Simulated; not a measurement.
Geometry optimisation, DFT r2SCAN, scalar-relativistic, plane waves, PAW.

Input file:

```yaml
crystal:
  lattice:
    - [0.0, 5.43, 5.43]
    - [5.43, 0.0, 5.43]
    - [5.43, 5.43, 0.0]
  atoms:
    - { symbol: Si, position: [0.0, 0.0, 0.0] }
    - { symbol: Si, position: [0.125, 0.125, 0.125] }
    - { symbol: Si, position: [0.0, 0.0, 0.5] }
    - { symbol: Si, position: [0.125, 0.125, 0.625] }
    - { symbol: Si, position: [0.0, 0.5, 0.0] }
    - { symbol: Si, position: [0.125, 0.625, 0.125] }
    - { symbol: Si, position: [0.0, 0.5, 0.5] }
    - { symbol: Si, position: [0.125, 0.625, 0.625] }
    - { symbol: Si, position: [0.5, 0.0, 0.0] }
    - { symbol: Si, position: [0.625, 0.125, 0.125] }
    - { symbol: Si, position: [0.5, 0.0, 0.5] }
    - { symbol: Si, position: [0.625, 0.125, 0.625] }
    - { symbol: Si, position: [0.5, 0.5, 0.0] }
    - { symbol: Si, position: [0.625, 0.625, 0.125] }
    - { symbol: Si, position: [0.5, 0.5, 0.5] }
    - { symbol: Si, position: [0.625, 0.625, 0.625] }
    - { symbol: P, position: [0.8177043, 0.8118758, 0.5550502], spin: 1.0 }
magnetization:
  spin_polarized: true
basis:
  ecutwfc: 500.0
kpoints:
  mp_grid: { grid: [2, 2, 2] }
hamiltonian:
  xc: r2scan
  pseudopotentials: { kind: paw, paw: { folder: soft_1 } }
scf:
  occupations: { method: gaussian, width: 0.02 }
  lower_state_search: "off"
relax:
  f_tol: 0.03
  max_steps: 60
  adjacent_minimum: "off"
```

Launched with:

```bash
$ dft run input.yaml --threads 4 --pin off --max-ram 10240MiB --backend cpu --events-out ev --progress --plain --runs-dir out
```

Where does it end, and by what steps?

The forces met the threshold. The force dipped under the threshold on the way, but the program's further checks kept it going. Limits of this set-up: coarse k mesh. After 7 steps the energy has fallen by 0.583 eV; Si15 moved furthest, 0.21 Å.

```json
{"step": "0", "energy less start (eV)": "0.0000", "largest force component (eV/Å)": "1.932", "accepted": "yes"}
{"step": "1", "energy less start (eV)": "-0.4525", "largest force component (eV/Å)": "0.769", "accepted": "yes"}
{"step": "2", "energy less start (eV)": "-0.5740", "largest force component (eV/Å)": "0.086", "accepted": "yes"}
{"step": "3", "energy less start (eV)": "-0.5816", "largest force component (eV/Å)": "0.082", "accepted": "yes"}
{"step": "4", "energy less start (eV)": "-0.5829", "largest force component (eV/Å)": "0.035", "accepted": "yes"}
{"step": "5", "energy less start (eV)": "-0.5831", "largest force component (eV/Å)": "0.002", "accepted": "yes"}
{"step": "6", "energy less start (eV)": "-0.5831", "largest force component (eV/Å)": "0.001", "accepted": "yes"}
{"step": "7", "energy less start (eV)": "-0.5831", "largest force component (eV/Å)": "0.000", "accepted": "yes"}
```

```xyz
17
Lattice="0.0000 5.4300 5.4300 5.4300 0.0000 5.4300 5.4300 5.4300 0.0000" Properties=species:S:1:pos:R:3
Si 0.111 0.111 -0.113
Si 1.390 1.393 1.378
Si 2.763 2.759 0.085
Si 4.190 4.189 1.239
Si 2.676 0.022 2.753
Si 4.050 1.393 4.039
Si 5.344 2.759 2.666
Si 6.735 4.160 4.124
Si 0.017 2.678 2.752
Si 1.391 4.049 4.038
Si 2.762 5.341 2.667
Si 4.154 6.742 4.124
Si 2.677 2.678 5.412
Si 3.956 3.960 6.903
Si 5.307 5.312 5.552
Si 6.734 6.742 6.705
P 7.464 7.466 8.825
```

Whether the end is a true minimum wasn't checked by a vibrational analysis.

Time of the run: 3.3 min on 4 threads of Arm Neoverse V2 (shared host), peak memory 1.7 GiB.
